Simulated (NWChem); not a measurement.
```tsv
	SMILES	formula	geometry optimised at
A	[F][TiH]([F])[F]	TiHF3	PBE0/def2-SVP
B	[OH][Ge][Cl]	GeHOCl, singlet	PBE0/def2-SVP
C	[BeH][Cl]	BeHCl	PBE-D3(BJ)/def2-SVP
D	N[SiH2]F	SiNH4F	PBE-D3(BJ)/def2-SVP
```

**Question.** Rank by dipole moment, lowest first, as NWChem gives it at PBE/def2-TZVP. Flexible species stand in one conformer each, which need not be the lowest.

**Answer.** A (0.05 D), C (0.31 D), D (1.92 D), B (3.11 D)
